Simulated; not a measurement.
All-electron atom: the aluminium ion Al2+ in [He] 2s1.75 2p6 3s1 3d0.25 (fractional occupations, a model configuration). All-electron calculation, scalar-relativistic Kohn-Sham, XLYP, spin-unpolarised, spherical densities, finite nucleus; Fermi nuclear charge, rms radius 3.061 fm. Program: a radial shooting solver on a logarithmic mesh with Libxc functionals.

Radial electron density D(r) = 4 pi r^2 rho(r):

```
   r/bohr * D(r) (the largest magnitude, 14.3, reaches the edge; | marks zero)
 0.009362 |    *
  0.01209 |      *
   0.0155 |          *
  0.02002 |               *
  0.02586 |                      *
   0.0334 |                               *
   0.0428 |                                        *
  0.05529 |                                                 *
  0.07142 |                                                      *
  0.09153 |                                                      *
   0.1182 |                                                *
   0.1527 |                                       *
   0.1973 |                                 *
   0.2528 |                                  *
   0.3266 |                                         *
   0.4218 |                                              *
   0.5406 |                                           *
   0.6983 |                               *
    0.902 |                *
    1.165 |      *
    1.493 |   *
    1.929 |  *
    2.491 | *
    3.193 |*
    4.124 *
    5.327 *
    6.882 *
    8.819 *
```

D(r) has 2 maxima, at r = 0.0805, 0.443 bohr, and minima at 0.215 bohr, inside which lie 2.21 electrons.

Timing: the run behind this needed 0.11 s of wall time on one thread (processor not recorded).
